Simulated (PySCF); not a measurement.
Finite-field polarisability of Ne(2+) (neon, charge +2)

[He] 2s2 2p4, high-spin 3P determinant. All numbers are calculated (PySCF 2.14, the spin-free X2C one-electron Hamiltonian (Gaussian nucleus), in dyall-av3z (15s9p3d2f, 71 functions)). Frozen: 1s2. Energy changes in a uniform field (μhartree):

```tsv
axis	F (au)	HF	MP2	CCSD	CCSD(T)
x	0.015	-101.334	-101.593	-101.477	-101.573
x	0.03	-405.345	-406.387	-405.923	-406.305
y	0.017	-98.358	-100.964	-101.352	-101.546
y	0.034	-393.492	-403.925	-405.476	-406.255
```

By symmetry the remaining axis equals x.

(1) Derive α along x at CCSD(T) from the two fields.

(2) And the mean polarisability at each level?

## Answers

(1) With ΔE = −αF²/2 − γF⁴/24, α = −(16 ΔE(F) − ΔE(2F))/(6F²) = 0.9029 bohr³.

(2) The components xx, yy, zz at CCSD(T) are 0.9029, 0.7027, 0.9029, the third axis being equal by symmetry to one of the two computed. Means: HF 0.8274, MP2 0.8349, CCSD 0.8351, CCSD(T) 0.8361 bohr³.
